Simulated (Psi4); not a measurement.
Psi4 was given this input:
```
memory 2 GB

molecule {
1 1
O     1.14874976    0.11439315   -0.40506239
B     0.00000000    0.00000000   -0.00000000
O    -1.14874976   -0.11439315    0.40506239
H     2.04754253    0.12724680   -0.72918209
H    -2.04754253   -0.12724680    0.72918209
}

set {
  basis 6-31g*
  freeze_core true
}

energy('mp2')
print_variables()
```

What does this run give for the number of basis functions, MP2 correlation energy, nuclear repulsion energy, total energy?


```json
{
  "number_of_basis_functions": "49",
  "MP2 correlation energy": "-0.4124 Eh",
  "nuclear_repulsion_energy": "62.3469 Eh",
  "total_energy": "-175.785235 Ha"
}
```
